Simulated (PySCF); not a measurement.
The PySCF input:
```python
from pyscf import gto, scf, mcscf, mp
import numpy

mol = gto.Mole()
mol.atom = '''
    C    -0.01328681   -0.00656652    0.65800535
    C     0.01328681    0.00656652   -0.65800535
    H    -0.02089650    0.90169144    1.23822259
    H    -0.02873771   -0.92622134    1.21982272
    H     0.02873771    0.92622134   -1.21982272
    H     0.02089650   -0.90169144   -1.23822259
'''
mol.basis = 'sto-3g'
mol.verbose = 4
mol.build()

mf = scf.RHF(mol)
mf.kernel()
mc = mcscf.CASSCF(mf, 3, 2)
mc.fix_spin_(ss=0.0)
noons, natorbs = mcscf.addons.make_natural_orbitals(mp.MP2(mf).run())
mc.kernel(natorbs)
occ = numpy.linalg.eigvalsh(mc.fcisolver.make_rdm1(mc.ci, mc.ncas, mc.nelecas))[::-1]
ss = mc.fcisolver.spin_square(mc.ci, mc.ncas, mc.nelecas)[0]
print('natural occupations', occ.round(4), ' <S^2>', round(ss, 4))
```

Task: Predict the SCF-reference dipole moment from CASSCF(2,3)/STO-3G (PySCF).

Result: 0.00 D

Task: Give the natural occupations of the active orbitals at the level CASSCF(2,3)/STO-3G.

Result: 1.89, 0.11, 0.00

Task: Predict the number of basis functions from CASSCF(2,3)/STO-3G.

Result: 14

Task: What SCF-reference Mulliken (on the basis functions themselves) charges in atom order does CASSCF(2,3)/STO-3G give?

Result: C1 -0.13, C2 -0.13, H3 0.06, H4 0.06, H5 0.06, H6 0.06
